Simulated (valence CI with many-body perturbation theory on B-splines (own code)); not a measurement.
Hyperfine factors and g values of Rg98+

Calculated by configuration interaction combined with many-body perturbation theory (CI+MBPT): three valence electrons over a frozen Dirac-Fock core [Ne], radial functions for each j: 11 s, 11 p, 10 d, 8 f, 5 g, 2 h, with the one-electron correlation potential Σ1 (screened to all orders), the two-electron term Σ2, the three-electron term Σ3, Breit, model QED; selected single and double excitations, second order for the rest, scaled by the run's own slope (own B-spline code, finite nucleus).

The last digits are not significant, and no measured levels were compared; by estimate large intervals hold to a few tenths of a per cent, small ones and those within an open d or f shell to about a per cent. The start configuration was taken from a lighter ion of the sequence.

A/g_I is the dipole constant over the nuclear g factor μ/I (μ in nuclear magnetons, uniformly magnetised nucleus), B/Q the quadrupole constant per barn. Both hold the static response of the core; the bare values leave it out. Large factors of s and p1/2 electrons are usually good to 5 to 10 %; those of open d and f shells near neutrality can be off by tens of per cent, and small factors of p3/2, d and f electrons come from cancelling terms and can be off by a factor of two or in sign, in half-filled shells by more. B is blank for J = 1/2, where it vanishes, and for nearly pure S terms. Energies count from the lowest level.

Levels are named by their leading jj configuration (3d3/2^4 stands for four electrons in 3d with j = 3/2), which in mixed levels can hold well under half, so a name can repeat and another be missing. Letters in brackets count levels of one name in rising energy.

```csv
Level,E (eV),g,A/g_I (MHz),A/g_I bare,B/Q (MHz/b),B/Q bare
(3s^2 3p1/2) J=1/2,0.0,0.614,2.75e+07,2.71e+07,,
(3s 3p1/2^2) J=1/2,325.5,1.978,6.36e+07,6.25e+07,,
(3s^2 3p3/2) J=3/2,2875.8,1.300,949000,938000,2160000,2140000
(3s 3p1/2 3p3/2) J=3/2 [a],3143.5,1.563,1.06e+07,1.04e+07,1790000,1770000
(3s 3p1/2 3p3/2) J=5/2,3175.4,1.296,1.88e+07,1.85e+07,2020000,2000000
(3s 3p1/2 3p3/2) J=3/2 [b],3198.9,0.961,3580000,3550000,682000,680000
(3s 3p1/2 3p3/2) J=1/2,3226.6,1.298,-2.88e+07,-2.84e+07,,
(3s^2 3d3/2) J=3/2,3282.6,0.835,92200,122000,644000,646000
(3s 3p1/2 3d3/2) J=3/2 [a],3492.2,0.577,-4120000,-4020000,492000,496000
(3s 3p1/2 3d3/2) J=5/2,3527.3,0.979,1.85e+07,1.82e+07,330000,339000
(3p1/2^2 3p3/2) J=3/2,3531.4,1.163,5480000,5400000,1430000,1420000
(3s 3p1/2 3d3/2) J=1/2,3579.7,0.413,-2.96e+07,-2.90e+07,,
(3s 3p1/2 3d3/2) J=3/2 [b],3605.7,1.238,1.24e+07,1.22e+07,752000,748000
(3s^2 3d5/2) J=5/2,3781.3,1.169,241000,250000,397000,398000
(3p1/2^2 3d3/2) J=3/2,3883.7,0.763,517000,528000,399000,407000
(3s 3p1/2 3d5/2) J=5/2 [a],4054.8,1.334,5310000,5240000,371000,372000
(3s 3p1/2 3d5/2) J=7/2,4082.1,1.204,1.32e+07,1.30e+07,261000,263000
(3s 3p1/2 3d5/2) J=5/2 [b],4100.6,1.013,258000,280000,337000,337000
(3s 3p1/2 3d5/2) J=3/2,4104.6,1.112,-1.78e+07,-1.75e+07,208000,209000
(3p1/2^2 3d5/2) J=5/2,4440.9,1.170,161000,186000,340000,341000
(3s 3p3/2^2) J=5/2,6038.5,1.426,1.35e+07,1.33e+07,149000,148000
(3s 3p3/2^2) J=1/2,6103.0,1.938,6.38e+07,6.28e+07,,
(3s 3p3/2^2) J=3/2,6114.6,1.170,-1.16e+07,-1.14e+07,-124000,-123000
(3s 3p3/2 3d3/2) J=5/2 [a],6370.2,1.187,1.01e+07,9990000,132000,131000
(3p1/2 3p3/2^2) J=3/2,6389.3,1.403,3760000,3700000,-165000,-166000
(3s 3p3/2 3d3/2) J=1/2 [a],6407.3,2.093,4.06e+07,3.99e+07,,
(3s 3p3/2 3d3/2) J=3/2 [a],6411.2,1.216,-1910000,-1870000,145000,140000
(3s 3p3/2 3d3/2) J=7/2,6418.9,1.173,9720000,9570000,2550000,2530000
(3p1/2 3p3/2^2) J=1/2,6421.3,0.623,1.02e+07,1.01e+07,,
(3s 3p3/2 3d3/2) J=5/2 [b],6428.0,1.097,1230000,1230000,1340000,1330000
(3s 3p3/2 3d3/2) J=3/2 [b],6474.2,1.009,3530000,3490000,-1030000,-1020000
(3s 3p3/2 3d3/2) J=5/2 [c],6491.2,0.999,-141000,-119000,802000,804000
(3s 3p3/2 3d3/2) J=1/2 [b],6507.7,0.608,2.00e+07,1.97e+07,,
(3p1/2 3p3/2 3d3/2) J=5/2 [a],6705.9,0.939,6640000,6540000,-149000,-145000
(3p1/2 3p3/2 3d3/2) J=3/2 [a],6722.5,0.848,3840000,3790000,-1190000,-1180000
(3p1/2 3p3/2 3d3/2) J=1/2 [a],6728.9,0.158,1.38e+07,1.36e+07,,
(3p1/2 3p3/2 3d3/2) J=7/2,6736.5,0.979,4520000,4470000,2510000,2500000
(3s 3d3/2^2) J=3/2,6768.7,0.810,-7780000,-7630000,114000,111000
(3p1/2 3p3/2 3d3/2) J=5/2 [b],6774.5,1.070,1320000,1320000,1540000,1530000
(3p1/2 3p3/2 3d3/2) J=1/2 [b],6782.0,1.713,2.10e+07,2.07e+07,,
```

Time and hardware: the calculation behind this took 76 s of wall time on one thread of Arm Neoverse V1. The host was shared, so the time is rough.
